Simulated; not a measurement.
```yaml
crystal:
  periodic: [false, false, false]
  atoms:
    - {symbol: In, position_ang: [0.169104, 0.282566, -0.000959]}
    - {symbol: H, position_ang: [1.859815, 0.062406, 0.011467]}
    - {symbol: H, position_ang: [-0.823758, 1.668554, -0.021549]}
    - {symbol: I, position_ang: [-1.205162, -2.013526, 0.011042]}
basis:
  gaussian: {orbitals: cc-pVTZ-rifit}
magnetization: {spin_polarized: true, initial_magnetization: 0}
hamiltonian: {xc: {name: wB97X}, pseudopotentials: {relativity: none}}
scf: {omitted_lower_state_checks: [starts]}
```

```sh
$ dft run in.yaml --threads 4 --pin off --events-out ev --progress --plain --max-ram 3916MiB
```

(1) Predict how the program answers.

Results:

(1) The program refused the input. The basis set is misnamed or doesn't suit the job.
```
Functional definition: wB97X
Error: [file] the basis set cc-pVTZ-RIFIT has no functions for In
```

Cost: the run behind this (4 atoms in its input) lasted 0.1 s of wall time on 4 threads of Arm Neoverse V1. The host was shared, so the time is rough. The program was a development build.
